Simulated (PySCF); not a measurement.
**W(THF)(CO)5: computed shieldings and shifts**

W(THF)(CO)5, C9H8O6W.

Geometry:
```tsv
atom	x (Å)	y (Å)	z (Å)
W1	-0.151	0.285	-1.753
O2	0.036	-0.081	0.488
C3	1.121	0.390	1.295
C4	0.661	0.176	2.726
C5	-0.238	-1.050	2.596
C6	-0.925	-0.802	1.266
H7	1.310	1.442	1.039
H8	2.021	-0.199	1.049
H9	1.503	0.029	3.417
H10	0.081	1.044	3.077
H11	0.366	-1.970	2.550
H12	-0.954	-1.156	3.423
H13	-1.191	-1.719	0.720
H14	-1.831	-0.180	1.369
C15	-0.321	0.593	-3.701
O16	-0.422	0.771	-4.836
C17	1.833	-0.194	-2.038
O18	2.933	-0.448	-2.244
C19	-2.138	0.786	-1.539
O20	-3.246	1.077	-1.470
C21	0.374	2.265	-1.545
O22	0.669	3.373	-1.490
C23	-0.676	-1.678	-2.094
O24	-0.973	-2.757	-2.348
```

GIAO calculations in PySCF on the PBE0-D3(BJ)/def2-SVP structure: isolated species, scalar relativity only through the core potential, equivalent atoms averaged; basis pcSseg-1 (def2-TZVP on W).

(1) Give the isotropic shieldings (ppm) with KT2, PBE0.

(2) And the chemical shifts, against references computed in the same way?

(3) Which part of the shielding of O16 depends on the functional?

## Answers

(1) 
```tsv
atoms	environment	KT2	PBE0
O16	oxygen bonded to C	-75.1	-87.4
O18/O20/O22/O24	oxygen bonded to C	-52.9	-71.3
O2	oxygen bonded to 2 C, W	315.9	335.0
C15	carbon bonded to O, W	-17.6	-39.3
C17/C19/C21/C23	carbon bonded to O, W	-5.5	-26.9
C3/C6	carbon bonded to C, O, 2 H	102.3	104.8
C4/C5	carbon bonded to 2 C, 2 H	152.5	155.0
H7/H8/H13/H14	hydrogen on a carbon bonded to C, O	27.46	27.66
H9/H10/H11/H12	hydrogen on a carbon bonded to 2 C	29.35	29.49
HOMO–LUMO gap (eV)	–	2.45	4.03
```

(2) 
```
          atoms  nucleus, reference    KT2   PBE0
            O16            17O, H2O  405.8  421.9
O18/O20/O22/O24            17O, H2O  383.6  405.9
             O2            17O, H2O   14.8   -0.4
            C15            13C, TMS  200.8  223.8
C17/C19/C21/C23            13C, TMS  188.7  211.3
          C3/C6            13C, TMS   80.9   79.6
          C4/C5            13C, TMS   30.8   29.4
  H7/H8/H13/H14             1H, TMS   3.72   3.61
 H9/H10/H11/H12             1H, TMS   1.83   1.77
```

(3) Diamagnetic: KT2 399, PBE0 398 ppm; paramagnetic: KT2 -475, PBE0 -485 ppm. The diamagnetic part, set mainly by inner electrons, hardly moves; the paramagnetic part goes with low-lying magnetically allowed excitations and carries the spread.

W is described by an effective core potential, so it has no shielding of its own here; spin–orbit effects on the atoms bonded to it, which can be large, are absent, and the values of these neighbours are rough. Unscaled 17O shifts of doubly bonded oxygen tend to come out too high, by tens of ppm or more. Experimental scales use liquid or dissolved standards, which lie at an offset from isolated H2O (liquid H2O: subtract about 36 ppm).

Wall-clock times with 24 atoms in the input: PBE0/pcSseg-1 W:def2-TZVP NMR shielding, 1.9 min; KT2/pcSseg-1 W:def2-TZVP NMR shielding, 1.9 min. They ran on 2 threads of AMD EPYC 7B13. The times give a sense of scale, and aren't a controlled comparison. The hosts were shared with other jobs.
